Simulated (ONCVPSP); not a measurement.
**Ba (Z = 56): ONCV pseudisation with PBE, fully relativistic reference atom.**

The input file (ONCVPSP 4.0.1):

```
# ATOM AND REFERENCE CONFIGURATION
# atsym  z   nc   nv     iexc    psfile
  Ba 56.00   11    1        4      upf
#
#   n    l    f
    1    0    2.00
    2    0    2.00
    2    1    6.00
    3    0    2.00
    3    1    6.00
    3    2   10.00
    4    0    2.00
    4    1    6.00
    4    2   10.00
    5    0    2.00
    5    1    6.00
    6    0    2.00
#
# PSEUDOPOTENTIAL AND OPTIMIZATION
# lmax
    2
#
#   l,   rc,      ep,       ncon, nbas, qcut
    0    3.10    0.00    5    8    2.10
    1    2.75    0.09    4    9    2.60
    2    3.35    0.12    3    6    3.10
#
# LOCAL POTENTIAL
# lloc, lpopt,  rc(5),   dvloc0
    4    1    2.70    0.00
#
# VANDERBILT-KLEINMAN-BYLANDER PROJECTORs
# l, nproj, debl
    0    2    1.70
    1    2    3.40
    2    3    1.20
#
# MODEL CORE CHARGE
# icmod, fcfact, rcfact
    3    3.25    1.80
#
# LOG DERIVATIVE ANALYSIS
# epsh1, epsh2, depsh
   -2.00    5.00    0.02
#
# OUTPUT GRID
# rlmax, drl
    6.00    0.01
#
# TEST CONFIGURATIONS
# ncnf
    4
# nvcnf
#   n    l    f
    1
    6    0    1.00
#
    1
    6    0    1.50
#
    2
    6    0    1.00
    6    1    1.00
#
    2
    6    0    1.50
    5    2    0.50
#
```

Command:

```bash
oncvpspr.x < Ba.dat > Ba.out
```

Resulting log (shortened: citation, most of the input echo, consistency checks and plot data are left out):

```
ONCVPSP  (Optimized Norm-Conservinng Vanderbilt PSeudopotential)
relativistic version 4.0.1

#   n    l    f        energy (Ha)
    1    0    2.00    -1.3681719D+03
    2    0    2.00    -2.1616769D+02
    2    1    6.00    -1.8958486D+02    -2.0361364D+02
    3    0    2.00    -4.5630572D+01
    3    1    6.00    -3.7652421D+01    -4.0364114D+01
    3    2   10.00    -2.7839844D+01    -2.8417842D+01
    4    0    2.00    -8.9527413D+00
    4    1    6.00    -6.4735685D+00    -7.0386821D+00
    4    2   10.00    -3.2526915D+00    -3.3487349D+00
    5    0    2.00    -1.2359643D+00
    5    1    6.00    -6.6492749D-01    -7.4104034D-01
    6    0    2.00    -1.1867371D-01

Reference configufation results
  iterations    26
  all-electron total energy (Ha)   -8.13932670D+03

Begin loop to  construct optimized pseudo wave functions
and semi-local pseudopoentials for all angular momenta

   Wellstate for l =  0  n =  8 kap= -1
     eigenvalue =   1.5813
     asymptotic potential =   2.0813
     half-point radius =  5.5404

Calculating optimized projector #   1

 for l=   0

    Fraction of norm inside rc  0.126877
    Optimizing pswf for qcut=   2.10 a_B^-1,  ecut=   2.21 Ha

optimize: ERROR ps0norm > uunorm, code will stop
```

The run stopped because the continuity conditions at rc already need more norm inside rc than the all-electron wave has, so norm conservation cannot be met.

The run took about 0.37 s on one core of a shared server CPU.
